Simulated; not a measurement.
Species: Hs IX. Configuration: [Rn] 5f14. Calculated with a radial shooting solver on a logarithmic mesh with Libxc functionals: non-relativistic Kohn-Sham, r2SCAN, spin-polarised, spherical densities, point nucleus; meta-GGA in the generalised Kohn-Sham scheme; relativity is left out, which matters for an element this heavy.

Unscreened Slater integrals over Kohn-Sham orbitals (cm^-1). They are taken over the spin-up orbitals.

integral,value
"F0(6p,6p)",151110
"F2(6p,6p)",84124
"F0(6p,6s)",155900
"G1(6p,6s)",109530
"F0(6p,5f)",178590
"F2(6p,5f)",68102
"G2(6p,5f)",27370
"G4(6p,5f)",22944
"F0(6p,5d)",183450
"F2(6p,5d)",60171
"G1(6p,5d)",14746
"G3(6p,5d)",15098
"F0(6s,6s)",161390
"F0(6s,5f)",188190
"G3(6s,5f)",30339
"F0(6s,5d)",193890
"G2(6s,5d)",18844
"F0(5f,5f)",262870
"F2(5f,5f)",134710
"F4(5f,5f)",89967
"F6(5f,5f)",66913
"F0(5f,5d)",282340
"F2(5f,5d)",144760
"F4(5f,5d)",97146
"G1(5f,5d)",179770
"G3(5f,5d)",113540
"G5(5f,5d)",81970
"F0(5d,5d)",307060
"F2(5d,5d)",162910
"F4(5d,5d)",111780

The calculation behind this took 0.2 s (wall time) on one thread (processor not recorded).
